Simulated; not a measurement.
Values are calculated unless marked as measured or tabulated.
Coulomb parameter of the 5f shell of neutral americium in the model configuration [Rn] 5f5 7s2 7p2, as a second difference U = [E(n + 0.5) + E(n - 0.5) - 2 E(n)] / (0.5)^2 with all orbitals relaxed. "Bare": the charge of the atom changes with n. "Screened": the 7p shell takes up the change at fixed total charge, which measures U(5f,5f) + U(7p,7p) - 2 U(5f,7p). Level of theory: Dirac Kohn-Sham, PBE, spin-unpolarised, spherical densities, finite nucleus; open shells are shared between the two j in proportion to 2j + 1; Fermi nuclear charge, rms radius 5.9048 fm (a radial shooting solver on a logarithmic mesh with Libxc functionals). Estimate both.

Answer. U(bare) = 11.579 eV, U(screened by 7p) = 5.829 eV, against the Slater integral F0(5f,5f) = 20.260 eV with frozen orbitals. The step up makes a negative ion, whose loosely bound charge lowers the bare value.

Timing: 5 timed runs behind this needed 0.19 to 0.2 s of wall time each (median 0.19 s), on one thread (processor not recorded).
